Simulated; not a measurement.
Geometry optimisation, RKS CAM-B3LYP/def2-SVP.

input.yaml

```yaml
crystal:
  periodic: [false, false, false]
  atoms:
    - { symbol: B, position_ang: [-1.5134, -0.9673, -0.7266] }
    - { symbol: C, position_ang: [-0.1738, -0.2716, -0.3423] }
    - { symbol: O, position_ang: [0.7167, -1.306, -0.1368] }
    - { symbol: O, position_ang: [-0.2869, 0.4872, 0.8393] }
    - { symbol: B, position_ang: [0.7606, 1.411, 1.0089] }
    - { symbol: Cl, position_ang: [2.2012, 0.9653, 2.0739] }
    - { symbol: H, position_ang: [-2.0795, -1.6549, 0.0138] }
    - { symbol: H, position_ang: [-2.0212, -0.6583, -1.7878] }
    - { symbol: H, position_ang: [0.1344, 0.3851, -1.171] }
    - { symbol: H, position_ang: [1.6464, -0.9564, -0.3487] }
    - { symbol: H, position_ang: [0.6809, 2.5089, 0.5979] }
basis:
  gaussian: { orbitals: def2-SVP }
hamiltonian:
  xc: cam_b3lyp
relax:
  f_tol: 0.015
  max_steps: 40
```

Command:

```bash
$ dft run input.yaml --threads 2 --pin off --max-ram 3072MiB --backend cpu --events-out ev --progress --plain --runs-dir out
```

Q: Where does it end, and by what steps?

A: The run ended unconverged. The force dipped under the threshold on the way, but the program's further checks kept it going. After 39 steps the energy has fallen by 1.020 eV; Cl6 moved furthest, 1.52 Å. Joined: B1–O3.

| step | energy less start (eV) | largest force component (eV/Å) | accepted |
| --- | --- | --- | --- |
| 0 | 0.0000 | 2.555 | yes |
| 2 | -0.3584 | 1.003 | yes |
| 4 | -0.5618 | 0.530 | yes |
| 6 | -0.7644 | 0.316 | yes |
| 8 | -0.8973 | 0.129 | yes |
| 10 | -0.9179 | 0.095 | yes |
| 12 | -0.9202 | 0.153 | no |
| 14 | -0.9223 | 0.113 | yes |
| 16 | -0.9250 | 0.075 | yes |
| 18 | -0.9274 | 0.144 | yes |
| 20 | -0.9323 | 0.239 | yes |
| 22 | -0.9409 | 0.109 | yes |
| 24 | -0.9420 | 1.049 | no |
| 26 | -0.9655 | 0.386 | yes |
| 28 | -1.0010 | 0.885 | yes |
| 30 | -1.0135 | 0.222 | yes |
| 32 | -1.0165 | 0.197 | yes |
| 34 | -1.0185 | 0.069 | yes |
| 36 | -1.0194 | 0.014 | yes |
| 38 | -1.0194 | 0.053 | no |
| 39 | -1.0195 | 0.016 | yes |

```xyz
11
Properties=species:S:1:pos:R:3
B -1.310 -1.036 -0.634
C -0.247 0.048 -0.324
O 0.395 -1.271 -0.555
O 0.019 0.453 0.966
B 0.963 1.365 1.253
Cl 1.247 1.778 2.928
H -1.829 -1.618 0.277
H -1.685 -1.154 -1.773
H 0.114 0.772 -1.068
H 0.799 -1.298 -1.434
H 1.601 1.905 0.385
```

Run time: 2.4 min on 2 threads of Arm Neoverse V1, on a shared host, peak memory 0.31 GiB.
